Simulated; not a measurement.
`C[O][InH][O]C` + `[OH]`• → `C[O][In][O]C`• + H₂O  (hydrogen abstraction from the In–H bond)

Isolated molecules relaxed with PBE0-D4/def2-TZVP; ΔE leaves out vibrations. CBS: MP2 limit from def2 TZ/QZ plus the TZ coupled-cluster correction, frozen cores. This one scheme is used for every species. DFT in def2-TZVPP. No spin–orbit coupling; open shells (•) take unrestricted orbitals. def2 core potentials past Kr. For In outer-core shells are correlated without core-valence functions, which leaves a few kJ/mol of doubt a bond. Each species was taken in one conformer, which may not be the lowest.

`C[O][InH][O]C`:

Cartesian coordinates in Å:
```
C -0.209 2.442 0.181
O 0.456 1.898 -0.934
In 0.691 -0.040 -1.167
O -0.189 -0.916 0.376
C -0.245 -2.300 0.578
H 0.497 3.003 0.805
H -0.690 1.687 0.814
H -0.982 3.141 -0.160
H 1.479 -0.825 -2.441
H 0.258 -2.570 1.515
H 0.223 -2.890 -0.224
H -1.289 -2.629 0.656
```

`[OH]`•:

Z-matrix (Å, degrees):
```
O
H 1 0.973
```

`C[O][In][O]C`•:

```xyz
11

C    -2.351   -0.432   -0.450
O    -1.846    0.608   -1.253
In    0.106    1.073   -1.175
O     1.028    0.089    0.329
C     2.367    0.196    0.713
H    -2.309   -1.399   -0.968
H    -1.826   -0.544    0.507
H    -3.403   -0.217   -0.228
H     2.534   -0.487    1.556
H     2.635    1.205    1.052
H     3.066   -0.091   -0.083
```

H₂O:

```xyz
3

O     0.219   -0.281    0.158
H     0.512    0.449   -0.392
H    -0.731   -0.168    0.234
```

```csv
species,BLYP energy (Eh)
`C[O][InH][O]C`,-420.97983
`[OH]`•,-75.75635
`C[O][In][O]C`•,-420.38114
H₂O,-76.44877
```

Work out ΔE.

ΔE = (-420.38114) + (-76.44877) − (-420.97983) − (-75.75635) = -0.09373 Eh = -58.8 kcal/mol. CCSD(T)/CBS gives -52.2 kcal/mol.

Largest T1 diagnostic among the species: 0.022.

From r2SCAN to r2SCAN0 (25 % exact exchange), in def2-TZVPP and without D4, ΔE moves by +4.1 kcal/mol. Leaving LDA and LC-ωPBE aside and taking each functional with its dispersion term where it has one, the values, not all of them listed here, spread over 12.7 kcal/mol, from PBE-D4 to BHLYP-D4. LDA lies −6.9 kcal/mol from PBE without D4.

Wall-clock times of runs on species here (2 to 12 atoms): BHLYP-D4/def2-TZVPP single point (4 runs), 0.25 to 3.9 s each on 2 to 4 threads, plus one NVIDIA H100 GPU for one of the runs; PBE0-D4/def2-TZVP vibrational analysis (4 runs), 0.8 s to 3.9 min each on 2 to 4 threads, plus one NVIDIA H100 GPU for one of the runs. They ran on AMD EPYC 7R13 or Arm Neoverse V1 (where recorded). Some hosts and some GPUs were shared with other jobs. The program was a development build.
